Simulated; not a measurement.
Ideal-gas functions of `O[SiH]([S])Cl` radical at 600 K and 1 bar, from a frequency run at PBE0-D4/def2-TZVP.

Molar mass 113.62 g/mol, point group C1 (symmetry number 1), electronic degeneracy 2, moments of inertia 118.16, 187.933, 280.441 u Å². Harmonic wavenumbers (cm⁻¹, unscaled): 138, 189, 282, 335, 511, 548, 750, 793, 883, 945, 2294, 3902.

Use S(trans) = R[1.5 ln M + 2.5 ln T − 1.1517]; rotational temperatures θ = 24.2544 K / I; S(rot) = R[ln(√π/σ · √(T³/θAθBθC)) + 1.5]; for each mode x = 1.438777 ν̃/T, S = R[x/(eˣ − 1) − ln(1 − e⁻ˣ)] and H = RT x/(eˣ − 1); 1 cm⁻¹ = 0.0119627 kJ/mol; R = 8.31446 J/(mol·K).

Problem. By hand: the entropy, in J/(mol·K).

Solution. Translation 182.4. Rotation: θ = 0.2053, 0.1291, 0.0865 K, giving 122.3. Vibration, mode by mode: 17.55, 14.97, 11.72, 10.36, 7.13, 6.62, 4.47, 4.12, 3.47, 3.09, 0.22, 0.01, in all 83.7. Electronic 5.8. Sum 394.2 J/(mol·K).

Problem. By hand: H − E and G − E in kJ/mol, counted from the electronic energy.

Solution. Zero-point energy ½ × 11570 × 0.0119627 = 69.2; thermal vibration 26.2; translation, rotation and pV give 4 RT = 20.0. H − E = 115.4 kJ/mol, and G − E = 115.4 − 600 × 394.2/1000 = -121.1 kJ/mol.

Vibration gives 21 % of the entropy, 17.5 J/(mol·K) of it from the mode under 150 cm⁻¹: soft modes count most, and the harmonic formula is weakest for them. The sum counts one conformer and one mirror image; others add a mixing term.

Wall times of runs on this molecule (6 atoms): PBE0-D4/def2-TZVP relaxation, 54 s; PBE0-D4/def2-TZVP vibrational analysis, 78 s. They ran on 4 threads of Arm Neoverse V1. The hosts were shared, and the program was a development build.
